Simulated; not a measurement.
The numbers below are computed, except where a source is named.
The darmstadtium anion Ds- inside a hard spherical wall (all orbitals vanish at R), configuration held at [Rn] 5f14 6d9 7s2 and not refilled when levels cross. Level of theory: scalar-relativistic Kohn-Sham, PBE, spin-polarised, spherical densities, finite nucleus; open shells are filled with parallel spins first (spin-orbit coupling, left out, can overturn this in heavy ions); Fermi nuclear charge, rms radius 6.05 fm (estimated from 0.836 A^(1/3) + 0.57 fm) (a radial shooting solver on a logarithmic mesh with Libxc functionals). Eigenvalues in eV for spin up, with the zero of energy where the potential of the charges vanishes at infinity; a dash marks a level that is unbound or too diffuse for the functional's potential to be trusted. A positive occupied level is held by the wall or, in an anion where self-interaction has pushed it up, behind a barrier. The pressure on the wall is -dE/dV.

\begin{tabular}{lrrrrrrrrr}
R (bohr) & E (hartree) & kinetic (hartree) & e(5f) & e(6p) & e(7s) & e(6d) & e(7p, empty) & e(7d, empty) & pressure (GPa) \\ \hline
20 & -44674.4659 & 58205.591 & -48.728 & -45.769 & -1.454 & 1.089 & 2.536 & 2.925 & < 0.0001 \\
15 & -44674.4658 & 58205.591 & -48.703 & -45.743 & -1.435 & 1.112 & 3.239 & 4.133 & 0.000403 \\
10 & -44674.4643 & 58205.598 & -48.543 & -45.584 & -1.314 & 1.256 & 4.378 & 7.032 & 0.0271 \\
8 & -44674.4577 & 58205.640 & -48.179 & -45.224 & -1.036 & 1.579 & 5.403 & 9.918 & 0.271 \\
7 & -44674.4447 & 58205.722 & -47.694 & -44.748 & -0.659 & 2.002 & 6.385 & 12.487 & 1.01 \\
5 & -44674.2714 & 58206.662 & -44.234 & -41.441 & 2.222 & 4.933 & 11.989 & 24.736 & 22.4 \\
4 & -44673.7423 & 58209.144 & -38.274 & -35.971 & 7.958 & 10.005 & 21.703 & 42.343 & 149 \\
3.5 & -44672.9614 & 58212.526 & -32.336 & -30.721 & 14.677 & 15.291 & 32.578 & 59.886 & 439 \\
2 & -44649.3777 & 58306.479 & 32.901 & 28.748 & 141.00 & 91.114 & 207.90 & 284.53 & 35200 \\
1.5 & -44577.5475 & 58568.461 & 126.61 & 144.18 & 407.67 & 242.68 & 531.50 & 651.55 & 307000 \\
\end{tabular}

Cost: 10 timed runs behind this took 0.28 to 0.39 s of wall time each (median 0.33 s), on one thread (processor not recorded).
